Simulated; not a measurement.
Results of a calculation; reference values are marked as such.
Ir3+, 74 electrons, occupied as [Xe] 4f14 5d5 6s1 (not the ground configuration). Code: a radial shooting solver on a logarithmic mesh with Libxc functionals. Model: scalar-relativistic Kohn-Sham, LDA (Slater exchange, VWN5 correlation), spin-unpolarised, spherical densities, point nucleus.

Normalised radial functions P(r) = r R(r), r in bohr:

```
   r/bohr * 4p, o 5p, + 6p (the largest magnitude, 1.68, reaches the edge; | marks zero, & curves that meet)
 0.001975                             &
 0.003192                             &*
 0.005158                             +&
 0.008269                             +o *
  0.01336                             |+o  *
   0.0216                             |+ o     *
  0.03462                             | +  o     *
  0.05596                             |+ o    *
  0.09043                       *  o +|
    0.145             *         o   + |
   0.2343                             |+&
   0.3786                             |  +     o                 *
    0.607                        o  + |                 *
    0.981           o            +    |  *
    1.585                   o         *   +
    2.542                           o *          +
    4.107                             &     +
    6.638                             &+
    10.64                             &
```

4p: eigenvalue -532.09 eV, 2 radial nodes at r = 0.0760, 0.227 bohr, <r> = 0.451 bohr, 90 % of the charge inside 0.655 bohr. 5p: eigenvalue -89.838 eV, 3 radial nodes at r = 0.0751, 0.218, 0.536 bohr, <r> = 1.12 bohr, 90 % of the charge inside 1.62 bohr. 6p (empty): eigenvalue -24.024 eV, 4 radial nodes at r = 0.0750, 0.216, 0.522, 1.33 bohr, <r> = 2.82 bohr, 90 % of the charge inside 4.02 bohr.

Cost: the run behind this took 0.24 s of wall time on one thread (processor not recorded).
